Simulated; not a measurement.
Input (PBE/def2-TZVP):

Input:
```yaml
crystal:
  periodic: [false, false, false]
  atoms:
    - {symbol: Sr, position_ang: [-0.00000000, -0.00000000, -0.80322820]}
    - {symbol: Cl, position_ang: [0.00000000, 0.00000000, 1.79545126]}
basis:
  gaussian:
    orbitals: def2-TZVP
hamiltonian:
  xc: {name: PBE}
magnetization: {spin_polarized: true, initial_magnetization: 1}
relax: {f_tol: 0.003, max_steps: 100}
```

Output:

```
Functional definition: PBE
integrals: 0.02 GiB planned
569 factors; their error is unknown
mean field: 0.18 GiB planned
mean field evaluation 1: about -13353.6955 eV, gradient 1.6e1 eV
mean field evaluation 2: about -13343.4922 eV, gradient 4.5e1 eV
mean field evaluation 4: about -13355.3482 eV, gradient 2.5e0 eV
mean field evaluation 8: about -13355.3843 eV, gradient 3.5e-2 eV
mean field evaluation 16: about -13353.7975 eV, gradient 1.1e0 eV
mean field -13355.38433157 eV, -490.8013215804 hartree, gradient 2.6e-5 eV, S^2 0.750238; 1 other end points of the search recorded, 0 dependent functions left out
the calculation of the forces begins
reference -13355.38437375 eV, -490.8013231308 hartree; 14, 13 occupied and 56, 57 virtual orbitals, 569 factors
relax step   1: F+E_penalty+E_count = -13355.38433157 eV  Δ(F+E_penalty+E_count) = +0.000e0 eV  max|allowed force component| = 1.658e-1 eV/Å  Δτ_max = 0.0000 Å  (36 SCF iters, accepted)
these checks for a lower state are left out or cut short: starts, cluster_reference, orbital_swaps, neighbouring_geometries, increment
integrals: 0.02 GiB planned
569 factors; their error is unknown
mean field: 0.18 GiB planned
mean field -13355.38609826 eV, -490.8013865053 hartree, gradient 2.9e-5 eV, S^2 0.750239; 0 other end points of the search recorded, 0 dependent functions left out
the calculation of the forces begins
reference -13355.38614043 eV, -490.8013880548 hartree; 14, 13 occupied and 56, 57 virtual orbitals, 569 factors
relax step   2: F+E_penalty+E_count = -13355.38609826 eV  Δ(F+E_penalty+E_count) = -1.767e-3 eV  max|allowed force component| = 2.308e-2 eV/Å  Δτ_max = 0.0121 Å  (26 SCF iters, accepted)
these checks for a lower state are left out or cut short: starts, cluster_reference, orbital_swaps, neighbouring_geometries, increment
integrals: 0.02 GiB planned
569 factors; their error is unknown
mean field: 0.18 GiB planned
mean field evaluation 32: about -13355.3861 eV, gradient 5.5e-5 eV
mean field -13355.38613100 eV, -490.8013877085 hartree, gradient 5.5e-5 eV, S^2 0.750239; 0 other end points of the search recorded, 0 dependent functions left out
the calculation of the forces begins
reference -13355.38617317 eV, -490.8013892580 hartree; 14, 13 occupied and 56, 57 virtual orbitals, 569 factors
relax step   3: F+E_penalty+E_count = -13355.38613100 eV  Δ(F+E_penalty+E_count) = -3.274e-5 eV  max|allowed force component| = 9.667e-4 eV/Å  Δτ_max = 0.0015 Å  (21 SCF iters, accepted)
integrals: 0.02 GiB planned
569 factors; their error is unknown
mean field: 0.18 GiB planned
mean field -13355.38613100 eV, -490.8013877085 hartree, gradient 5.5e-5 eV, S^2 0.750239; 2 other end points of the search recorded, 0 dependent functions left out
the calculation of the forces begins
reference -13355.38617317 eV, -490.8013892580 hartree; 14, 13 occupied and 56, 57 virtual orbitals, 569 factors
Total energy: -13355.38617317 eV, -490.8013892580 hartree
Atom 0 at    -0.000000    -0.000000    -0.792581 Å, force     0.000000    -0.000000     0.000967 eV/Å
Atom 1 at     0.000000     0.000000     1.784804 Å, force    -0.000000     0.000000    -0.000967 eV/Å
Dipole moment:    -0.000000    -0.000000    -0.957438 e Å
```
